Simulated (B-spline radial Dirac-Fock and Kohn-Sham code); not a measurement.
# Compton profile of U¹⁷⁺

System: U¹⁷⁺, [Xe] 4f14 5d7.

Calculated with a radial finite-basis atomic code, using the impulse approximation on Dirac-Fock densities. pz is in atomic units of momentum; subshell profiles are per electron, for a selection of subshells; open shells are spread over both j values by their weights.

| pz | J total | J 4p1/2 | J 4d3/2 | J 5d3/2 | J 5d5/2 |
| --- | --- | --- | --- | --- | --- |
| 0 | 5.010 | 0.0722 | 0.0587 | 0.130 | 0.133 |
| 0.28 | 4.998 | 0.0722 | 0.0587 | 0.130 | 0.133 |
| 0.4 | 4.986 | 0.0722 | 0.0587 | 0.130 | 0.133 |
| 0.56 | 4.962 | 0.0722 | 0.0587 | 0.130 | 0.133 |
| 0.79 | 4.912 | 0.0722 | 0.0587 | 0.130 | 0.133 |
| 1.1 | 4.814 | 0.0721 | 0.0587 | 0.129 | 0.132 |
| 1.6 | 4.574 | 0.0716 | 0.0587 | 0.126 | 0.129 |
| 2.2 | 4.156 | 0.0702 | 0.0586 | 0.114 | 0.116 |
| 3.1 | 3.416 | 0.0657 | 0.0577 | 0.0790 | 0.0774 |
| 4.4 | 2.602 | 0.0534 | 0.0537 | 0.0279 | 0.0257 |
| 6.2 | 1.996 | 0.0314 | 0.0411 | 0.00719 | 0.00720 |
| 8.8 | 1.321 | 0.0103 | 0.0193 | 0.00591 | 0.00584 |
| 12 | 0.7951 | 0.00512 | 0.00534 | 0.00207 | 0.00185 |
| 18 | 0.3797 | 0.00362 | 0.00230 | 0.000464 | 0.000485 |
| 25 | 0.1896 | 0.000845 | 0.00166 | 0.000373 | 0.000365 |
| 35 | 0.08442 | 0.000291 | 0.000527 | 0.000125 | 0.000111 |
| 49 | 0.03437 | 0.000232 | 8.77e-05 | 2.10e-05 | 1.66e-05 |
| 70 | 0.01277 | 8.44e-05 | 8.27e-06 | 1.98e-06 | 1.34e-06 |

J(0) = 5.010. The 5p3/2 subshell gives the largest part, 13 %.

Mean momentum ⟨p⟩ by subshell (a.u.): 1s1/2 111, 2s1/2 39.6, 2p1/2 51.3, 2p3/2 41.3, 3s1/2 19.6, 3p1/2 23.3, 3p3/2 20.3, 3d3/2 24.5, 3d5/2 23.5, 4s1/2 10.5, 4p1/2 11.8, 4p3/2 10.6, 4d3/2 11.9, 4d5/2 11.5, 4f5/2 12.6, 4f7/2 12.4, 5s1/2 5.39, 5p1/2 5.84, 5p3/2 5.34, 5d3/2 5.63, 5d5/2 5.48.
